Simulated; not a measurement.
Relaxation path of C7H7 (intended: SMILES [CH]1C=CC=CC=C1) (flat start with 0.03 A of noise). Level of theory: PBE0-D3(BJ)/def2-TZVP, unrestricted.

SMILES: C1[CH]C=CC=CC=1
```xyz
14

C      1.7936    -0.0216     0.0026
C      1.0645     1.2828    -0.0378
C     -0.3742     1.6930     0.0252
C     -1.5834     0.8061     0.0851
C     -1.5316    -0.7396     0.0274
C     -0.3886    -1.6923     0.0320
C      1.0928    -1.3537    -0.0331
H      2.8440    -0.0137    -0.0026
H      1.7444     2.1904    -0.0804
H     -0.6490     2.7396    -0.0284
H     -2.5683     1.2383    -0.0347
H     -2.5845    -1.1497     0.0221
H     -0.6344    -2.7388     0.0162
H      1.7748    -2.2409     0.0063
```
Charge 0, spin multiplicity 2.

Energy above the end point at the optimiser's evaluations (trial steps that it rejected included):

```
evaluation | kcal/mol
        1 | ############################## 49.84
        2 | ### 5.71
        3 | ## 2.54
        4 | # 2.16
        5 |  0.09
        6 |  0.01
        7 |  0.00
        8 |  0.00
        9 |  0.00
       10 |  0.00
```

Distances along the way (Å):

| evaluation | C1–C7 | C5–C6 | C3–C4 |
|---|---|---|---|
| 1 | 1.51 | 1.49 | 1.50 |
| 2 | 1.40 | 1.38 | 1.40 |
| 4 | 1.39 | 1.38 | 1.39 |
| 6 | 1.37 | 1.35 | 1.37 |
| 8 | 1.37 | 1.35 | 1.37 |
| 10 | 1.37 | 1.35 | 1.37 |

Outcome: the intended bonds are there; saddle of unresolved order (runs that reach this point disagree; here 51i cm⁻¹) (C2v).
